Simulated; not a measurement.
CH₃₀Ge₁₉, a nanocrystal cut from the lattice of germanium (1 of the caps CH3). Total charge 0; triplet. Geometry r2SCAN-D4/def2-SVP, that of the neutral singlet; atoms count from 1.

```xyz
50

Ge    0.508   -4.034   -0.698
Ge   -3.055   -2.514   -1.173
Ge    3.273   -2.046    1.456
Ge   -0.329   -0.491    0.879
Ge    2.399    1.409    3.046
Ge    2.801    1.147   -0.953
Ge   -1.281    2.976    2.555
Ge    0.063   -0.809   -3.068
Ge   -0.822    2.707   -1.437
Ge   -3.961    1.054    0.469
Ge    2.872   -3.770   -0.207
Ge   -0.689   -1.940   -1.049
Ge   -4.547   -0.598   -1.212
Ge    2.422   -0.234   -2.920
Ge    2.048    0.025    1.071
Ge   -1.584    1.580    0.580
Ge    1.039    3.420    3.120
Ge    1.557    3.204   -1.324
Ge   -1.122    1.292   -3.394
C    -0.941   -1.405    2.518
H     0.327   -4.954   -1.924
H    -0.155   -4.742    0.504
H    -3.387   -3.355    0.079
H    -3.315   -3.407   -2.403
H     2.827   -2.592    2.830
H     4.785   -1.752    1.553
H    -2.014   -1.643    2.442
H    -0.380   -2.341    2.663
H    -0.784   -0.758    3.395
H     2.044    0.546    4.276
H     3.892    1.780    3.167
H     4.309    1.467   -0.825
H    -1.930    2.233    3.743
H    -2.042    4.306    2.379
H    -0.172   -1.733   -4.286
H    -1.620    4.019   -1.618
H    -4.369    0.496    1.851
H    -4.774    2.345    0.242
H     3.424   -5.112    0.322
H     3.638   -3.432   -1.499
H    -5.990   -1.084   -0.951
H    -4.523    0.049   -2.609
H     3.307   -1.496   -2.899
H     2.805    0.587   -4.172
H     1.615    4.473    2.156
H     1.101    4.011    4.545
H     1.861    4.249   -0.233
H     1.994    3.801   -2.681
H    -2.615    1.054   -3.691
H    -0.509    2.011   -4.616
```

Single mean-field runs in def2-TZVP are fitted with def2-universal-jkfit. At PBE0-D4/def2-TZVP a singlet of charge 0 lies 4.54 eV below the triplet at the same geometry.

Problem. Estimate the Mulliken populations of the heavy atoms from the PBE0/def2-TZVP orbitals of the program.

Solution. 
```csv
atom,charge (e),spin (α − β)
Ge1,0.00,0.21
Ge2,0.03,-0.01
Ge3,0.03,0.04
Ge4,-0.03,0.43
Ge5,0.03,0.04
Ge6,-0.03,0.01
Ge7,0.00,0.21
Ge8,-0.02,-0.01
Ge9,-0.02,-0.01
Ge10,0.03,-0.01
Ge11,-0.05,0.01
Ge12,-0.28,0.34
Ge13,-0.05,0.03
Ge14,0.00,0.01
Ge15,-0.28,0.02
Ge16,-0.28,0.34
Ge17,-0.05,0.01
Ge18,0.00,0.01
Ge19,0.01,0.02
C20,-0.31,-0.05
```
Mulliken values and Mayer orders depend strongly on the basis.

Problem. Where does the spin sit?

Solution. Summed by element: Ge 1.70, C -0.05, H 0.35, of 2 unpaired in all. Largest on single atoms: Ge4 0.43, Ge16 0.34, Ge12 0.34.

Problem. And the Mayer bond orders between bonded heavy atoms (over 0.3)?

Solution. Ge1–Ge11 0.88 (2.43 Å); Ge1–Ge12 0.66 (2.44 Å); Ge2–Ge12 0.88 (2.44 Å); Ge2–Ge13 0.85 (2.43 Å); Ge3–Ge11 0.85 (2.43 Å); Ge3–Ge15 0.83 (2.44 Å); Ge4–Ge12 0.70 (2.44 Å); Ge4–Ge15 0.90 (2.44 Å); Ge4–Ge16 0.70 (2.44 Å); Ge4–C20 0.94 (1.97 Å); Ge5–Ge15 0.83 (2.44 Å); Ge5–Ge17 0.85 (2.43 Å); Ge6–Ge14 0.86 (2.43 Å); Ge6–Ge15 0.86 (2.43 Å); Ge6–Ge18 0.86 (2.43 Å); Ge7–Ge16 0.66 (2.44 Å); Ge7–Ge17 0.88 (2.43 Å); Ge8–Ge12 0.87 (2.43 Å); Ge8–Ge14 0.85 (2.43 Å); Ge8–Ge19 0.85 (2.43 Å); Ge9–Ge16 0.87 (2.43 Å); Ge9–Ge18 0.85 (2.43 Å); Ge9–Ge19 0.85 (2.43 Å); Ge10–Ge13 0.85 (2.43 Å); Ge10–Ge16 0.88 (2.44 Å).
